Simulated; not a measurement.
Bh3+, 104 electrons, occupied as [Rn] 5f14 6d4 (the NIST ground configuration). All-electron calculation, Dirac Kohn-Sham, PBE, spin-unpolarised, spherical densities, finite nucleus; open shells fill j = l - 1/2 first; Fermi nuclear charge, rms radius 5.97 fm (estimated from 0.836 A^(1/3) + 0.57 fm). Program: a radial shooting solver on a logarithmic mesh with Libxc functionals.

Normalised radial functions P(r) = r R(r) (large component), r in bohr:

| r | 5d5/2 | 5f5/2 |
|---|---|---|
| 0.001017 | 0.0000 | 0.0000 |
| 0.001378 | 0.0001 | 0.0000 |
| 0.001882 | 0.0002 | 0.0000 |
| 0.002551 | 0.0005 | 0.0000 |
| 0.003485 | 0.0011 | 0.0000 |
| 0.004761 | 0.0027 | 0.0000 |
| 0.006453 | 0.0061 | 0.0001 |
| 0.008816 | 0.0139 | 0.0003 |
| 0.01195 | 0.0301 | 0.0009 |
| 0.01632 | 0.0638 | 0.0026 |
| 0.0223 | 0.1279 | 0.0073 |
| 0.03022 | 0.2338 | 0.0190 |
| 0.04129 | 0.3896 | 0.0481 |
| 0.05596 | 0.5491 | 0.1099 |
| 0.07644 | 0.6040 | 0.2305 |
| 0.1044 | 0.3746 | 0.4168 |
| 0.1415 | -0.1757 | 0.6101 |
| 0.1934 | -0.7538 | 0.6677 |
| 0.2621 | -0.7220 | 0.4008 |
| 0.358 | 0.1622 | -0.2304 |
| 0.4891 | 1.1914 | -0.9170 |
| 0.6629 | 1.4218 | -1.2178 |
| 0.9056 | 0.8996 | -1.0366 |
| 1.227 | 0.3404 | -0.6380 |
| 1.677 | 0.0707 | -0.2837 |
| 2.291 | 0.0073 | -0.0885 |
| 3.104 | 0.0003 | -0.0184 |
| 4.241 | 0.0000 | -0.0020 |
| 5.748 | 0.0000 | -0.0001 |
| 7.852 | 0.0000 | 0.0000 |

5d5/2: eigenvalue -223.03 eV, 2 radial nodes at r = 0.130, 0.342 bohr, <r> = 0.661 bohr, 90 % of the charge inside 0.956 bohr. 5f5/2: eigenvalue -65.586 eV, 1 radial node at r = 0.324 bohr, <r> = 0.821 bohr, 90 % of the charge inside 1.26 bohr.

The run behind this took 0.19 s of wall time on one thread (processor not recorded).
